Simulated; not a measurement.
Values are calculated unless marked as measured or tabulated.
Species: Cu4+. Configuration: [Ar] 3d7. Level of theory: Dirac Kohn-Sham, PBE, spin-unpolarised, spherical densities, point nucleus; open shells fill j = l - 1/2 first (a radial shooting solver on a logarithmic mesh with Libxc functionals).

Normalised radial functions P(r) = r R(r) (large component), r in bohr:

r           3p1/2
0.001967   0.0018
0.002935   0.0035
0.004343   0.0067
0.006428   0.0132
0.009589   0.0264
0.01419    0.0516
0.021      0.0990
0.03108    0.1825
0.04637    0.3185
0.06862    0.4951
0.1016     0.6508
0.1515     0.6277
0.2242     0.2348
0.3318    -0.5072
0.4911    -1.1627
0.7326    -1.1959
1.084     -0.6909
1.605     -0.2139
2.394     -0.0275
3.543     -0.0011
5.243     0.0000

3p1/2: eigenvalue -142.40 eV, 1 radial node at r = 0.257 bohr, <r> = 0.720 bohr, 90 % of the charge inside 1.10 bohr.

The calculation behind this took 0.1 s of wall time on one thread (processor not recorded).
